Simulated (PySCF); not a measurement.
Ranking problems on computed properties.

Species are written as SMILES; each is one conformer at its optimised geometry, gas phase, non-relativistic unless stated; the electronic structure was computed with PySCF and density fitting.

The conformers computed, where there is a choice (atom-mapped SMILES and torsion angles):
- `[NH2:1][CH2:2][c:3]1[cH:4][cH:5][cH:6][n:7][cH:8]1`: N1–C2–C3–C4 86°, H–N1–C2–C3 60°, H–N1–C2–C3 -58°
- `[CH3:1][O:2][c:3]1[s:4][cH:5][p:6][c:7]1[C:8]#[N:9]`: C1–O2–C3–S4 0°
- `[CH3:1][O:2][C@H:3]([CH2:4][F:5])[C:6]([NH2:7])=[O:8]`: C1–O2–C3–C4 -71°, O2–C3–C4–F5 84°, O2–C3–C6–N7 -16°, H–N7–C6–C3 7°, H–N7–C6–C3 178°
- `[CH3:1][C:2](=[O:3])[O:4][SiH2:5][N:6]([CH3:7])[CH3:8]`: C1–C2–O4–Si5 -178°, C2–O4–Si5–N6 174°, O4–Si5–N6–C7 -175°
- `[CH2:1]=[CH:2][C+:3]([CH3:4])[C:5](=[CH2:6])[CH3:7]`: C1–C2–C3–C4 -10°, C2–C3–C5–C6 27°
- `[CH3:1][NH:2][C:3](=[O:4])[CH2:5][CH2:6][O:7][CH3:8]`: C1–N2–C3–O4 -3°, N2–C3–C5–C6 -56°, C3–C5–C6–O7 74°, C5–C6–O7–C8 -179°
- `[NH2:1][Si:2]1([NH2:3])[CH2:4][CH2:5][C@@H:6]1[CH:7]=[O:8]`: C5–C6–C7–O8 165°, H–N1–Si2–N3 -174°, H–N1–Si2–N3 -38°, H–N3–Si2–N1 -42°, H–N3–Si2–N1 178°
- `[CH3:1][S:2][c:3]1[cH:4][cH:5][p:6][cH:7][n:8]1`: C1–S2–C3–C4 180°
- `[CH2:1]=[N:2][C:3](=[CH2:4])[O:5][SiH2:6][NH:7][CH3:8]`: C1–N2–C3–C4 -45°, N2–C3–O5–Si6 -22°, C3–O5–Si6–N7 44°, O5–Si6–N7–C8 173°
- `[CH3:1][O:2][CH2:3][C:4](=[O:5])[N:6]([CH3:7])[CH3:8]`: C1–O2–C3–C4 67°, O2–C3–C4–O5 -122°, C3–C4–N6–C7 177°
- `[CH3:1]/[C:2]([F:3])=[CH:4]\[SiH2:5][F:6]`: C2–C4–Si5–F6 43°
- `[F:1][CH2:2][SiH2:3][S:4][SiH3:5]`: F1–C2–Si3–S4 68°, C2–Si3–S4–Si5 -46°

The conformers of `[H]/N=C1/CCC[C@@H]1C#N` aren't listed.

(1) Rank by smallest rotational constant, highest first (GFN2-xTB).
A. `CNC(=O)CCOC`
B. `NCc1cccnc1`
C. `C([C+](C=C)C)(C)=C`
D. `CC(=O)O[SiH2]N(C)C`
E. `CO[C@H](CF)C(N)=O`
F. `COC1=C(C#N)P=CS1`
G. `c1c[nH]cc1F`

(2) Rank by static isotropic polarisability, lowest first (PBE0/def2-SVPD at GFN2-xTB geometries).
A. `NCc1cccnc1`
B. `COCC(=O)N(C)C`
C. `CSC1=NC=PC=C1`
D. `C=NC(=C)O[SiH2]NC`
E. `CO[C@H](CF)C(N)=O`
F. `N[Si]1(N)CC[C@@H]1C=O`

(3) Give the two extremes of that set as polarisability volumes in Å³.

(4) Rank by dipole moment, lowest first (PBE0/def2-SVPD at GFN2-xTB geometries).
A. `COc1scpc1C#N`
B. `NCc1cccnc1`
C. `C/C(F)=C\[SiH2]F`
D. `C/C(F)=C\C#N`

(5) Rank by electronic spatial extent ⟨r²⟩ about the centre of nuclear charge, lowest first (PBE0/def2-SVPD at GFN2-xTB geometries).
A. `COc1scpc1C#N`
B. `C/C(F)=C\[SiH2]F`
C. `CNC(=O)CCOC`
D. `NCc1cccnc1`
E. `Fc1cc[nH]c1`

(6) By how much do the two ends of that ranking differ?

(7) Rank by HOMO energy, highest first (PBE0/def2-SVPD at GFN2-xTB geometries).
A. `C/C(F)=C\[SiH2]F`
B. `FC[SiH2]S[SiH3]`
C. `C([C@H]1CC[Si]1(N)N)=O`
D. `COc1scpc1C#N`
E. `C1CC/C([C@H]1C#N)=N/[H]`
F. `NCc1cccnc1`
G. `c1(F)c[nH]cc1`
H. `C/C(F)=C\C#N`

(8) By how much do the two ends of that ranking differ?

(9) Rank by HOMO–LUMO gap, highest first (PBE0/def2-SVPD at GFN2-xTB geometries).
A. `[SiH2](NC)OC(N=C)=C`
B. `CSc1ccpcn1`
C. `[H]/N=C1/CCC[C@@H]1C#N`
D. `CNC(=O)CCOC`
E. `COCC(=O)N(C)C`
F. `NCC1=CC=CN=C1`

(10) By how much do the two ends of that ranking differ?

## Answers

(1) G (2.511 GHz), C (1.407 GHz), B (1.258 GHz), E (1.067 GHz), A (0.966 GHz), D (0.759 GHz), F (0.697 GHz).

(2) E (65.9 au), B (77.8 au), A (83.2 au), F (89.4 au), D (96.0 au), C (116.5 au).

(3) `CO[C@H](CF)C(N)=O`: 9.77 Å³; `CSc1ccpcn1`: 17.26 Å³.

(4) C (1.00 D), B (1.93 D), D (3.08 D), A (6.34 D).

(5) E (465 bohr²), B (858 bohr²), D (967 bohr²), C (1238 bohr²), A (1523 bohr²).

(6) By 1058 bohr², between `COc1scpc1C#N` and `Fc1cc[nH]c1`.

(7) G (-6.35 eV), C (-6.84 eV), F (-6.95 eV), D (-7.10 eV), B (-7.31 eV), E (-7.67 eV), A (-7.81 eV), H (-8.03 eV).

(8) By 1.68 eV, between `Fc1cc[nH]c1` and `C/C(F)=C\C#N`.

(9) D (7.48 eV), E (7.27 eV), C (6.83 eV), F (6.05 eV), A (5.21 eV), B (4.68 eV).

(10) By 2.80 eV, between `CNC(=O)CCOC` and `CSc1ccpcn1`.

Run times: 15 timed runs behind this (TDDFT PBE0/def2-SVPD; inputs of 10 to 19 atoms) needed 15 s to 2.4 min of wall time each (median 51 s), on one thread of various AMD EPYC, Arm Neoverse and Intel Xeon processors (where recorded). Some hosts were shared, so the times are rough.
